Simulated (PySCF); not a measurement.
**Two-photon absorption: 4'-methoxyacetophenone (COc1ccc(C(C)=O)cc1, C9H10O2)**

Cartesian coordinates in Å; atom numbers follow the order of the lines, from 1:
```xyz
21

C     3.4421   -0.0432    0.0957
O     2.3361   -0.8737   -0.1334
C     1.1004   -0.3585   -0.0296
C     0.0391   -1.2450   -0.2693
C    -1.2704   -0.8025   -0.1856
C    -1.5598    0.5327    0.1386
C    -2.9460    1.0704    0.2441
C    -4.1025    0.1334   -0.0112
O    -3.1407    2.2337    0.5286
C    -0.4927    1.4053    0.3755
C     0.8266    0.9782    0.2958
H     4.3349   -0.6661   -0.0408
H     3.4792    0.7962   -0.6203
H     3.4434    0.3632    1.1220
H     0.2781   -2.2799   -0.5204
H    -2.0778   -1.5123   -0.3768
H    -4.0509   -0.2881   -1.0270
H    -5.0395    0.6906    0.1060
H    -4.0876   -0.7112    0.6950
H    -0.7314    2.4411    0.6269
H     1.6337    1.6859    0.4866
```

Theory: PySCF, TDDFT CAM-B3LYP/def2-SVPD excited states, vertical, gas phase. Geometry: PBE0-D3(BJ)/def2-SVP.

(1) Give the one- and two-photon strengths of the lowest singlets.

## Answers

(1) δ for parallel linear polarisation; σ at the peak of a Lorentzian of half width 0.1 eV, single beam; Ω is circular over linear.
| state | E (eV) | f | photon λ (nm) | δ (au) | σ (GM) | Ω | main |
| --- | --- | --- | --- | --- | --- | --- | --- |
| S1 | 4.10 | 0.000 | 605 | <0.1 | 0.00 | – | HOMO−1→LUMO 0.89, HOMO−1→LUMO+6 0.09 |
| S2 | 5.01 | 0.366 | 495 | 764 | 7.02 | 0.75 | HOMO→LUMO 0.90 |
| S3 | 5.03 | 0.013 | 493 | 25.8 | 0.24 | 1.08 | HOMO→LUMO+1 0.53, HOMO−2→LUMO 0.41 |
| S4 | 6.17 | 0.226 | 402 | 40.3 | 0.56 | 0.85 | HOMO−2→LUMO 0.56, HOMO→LUMO+1 0.41 |
| S5 | 6.49 | 0.000 | 382 | <0.1 | 0.00 | – | HOMO−1→LUMO+1 0.97 |
| S6 | 6.60 | 0.011 | 376 | 11.9 | 0.19 | 1.50 | HOMO→LUMO+2 0.84, HOMO→LUMO+5 0.08 |

Among these, the strongest one-photon state is S2, the strongest two-photon state S2, with a dipole change of 4.0 D (relaxed, norm of the difference vector).

The PySCF run behind this (21 atoms in its input) took 2.5 min of wall time on one thread of Arm Neoverse V1. The host was shared with other jobs.
